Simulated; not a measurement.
Reactions of CH8ClNSi2, SMILES `N[SiH2]C[SiH2]Cl`.

Gas-phase electronic energies from the program, PBE0-D4/def2-TZVP geometries. CCSD(T)/CBS adds triple-zeta CCSD(T) − MP2 to the extrapolated MP2 energy (def2 sets, frozen cores). This one scheme is used for every species. def2 core potentials past Kr. For Ge, I outer-core shells are correlated without core-valence functions, which leaves a few kJ/mol of doubt a bond. Scalar relativity is left out up to krypton. One conformer a species, not always the lowest.

```
                                                                  reaction  CCSD(T)/CBS(def2) (eV)
                 `N[SiH2]C[SiH2]Cl` + `O=CO` → `O=COC[SiH2]Cl` + `N[SiH3]`                       ?
                       `N[SiH2]C[SiH2]Cl` + BH₃ → `BC[SiH2]Cl` + `N[SiH3]`                   -0.12
`N[SiH2]C[SiH2]Cl` + `CC[NH][GeH3]` → `CC[N]([GeH3])[SiH2]Cl` + `C[SiH2]N`                   -0.69
                         `N[SiH2]C[SiH2]Cl` + H₂ → `C[SiH2]N` + `[SiH3]Cl`                       ?
                   `N[SiH2]C[SiH2]Cl` + `CCN` → `NCC[SiH2]N` + `C[SiH2]Cl`                    0.14
                       `N[SiH2]C[SiH2]Cl` + H–F → `N[SiH2]CF` + `[SiH3]Cl`                    1.38
                         `N[SiH2]C[SiH2]Cl` + H₂ → `N[SiH3]` + `C[SiH2]Cl`                       ?
     `N[SiH2]C[SiH2]Cl` + `O[SiH](O)F` → `O[SiH](F)O[SiH2]Cl` + `C[SiH2]N`                   -1.12
                   `N[SiH2]C[SiH2]Cl` + `NCN` → `NCN[SiH2]N` + `C[SiH2]Cl`                   -0.59
                        `N[SiH2]C[SiH2]Cl` + HI → `N[SiH2]I` + `C[SiH2]Cl`                   -0.97
```

Task: Fill in the missing values. (An estimate is asked.)

Result: the program gave: `N[SiH2]C[SiH2]Cl` + `O=CO` → `O=COC[SiH2]Cl` + `N[SiH3]`: +1.20 eV; `N[SiH2]C[SiH2]Cl` + H₂ → `C[SiH2]N` + `[SiH3]Cl`: -0.05 eV; `N[SiH2]C[SiH2]Cl` + H₂ → `N[SiH3]` + `C[SiH2]Cl`: -0.10 eV.

Largest T1 diagnostic: 0.016, for `O=CO`.

Wall-clock times of runs on species here (2 to 16 atoms): PBE0-D4/def2-TZVP relaxation (22 runs), 0.15 to 64 s each on 2 to 4 threads, plus one NVIDIA H100 GPU for 2 of the runs; PBE0-D4/def2-TZVP vibrational analysis (19 runs), 0.15 s to 4.7 min each on 2 to 4 threads, plus one NVIDIA H100 GPU for 2 of the runs. They ran on various AMD EPYC and Arm Neoverse processors (where recorded). Some hosts and some GPUs were shared with other jobs. The program was a development build.
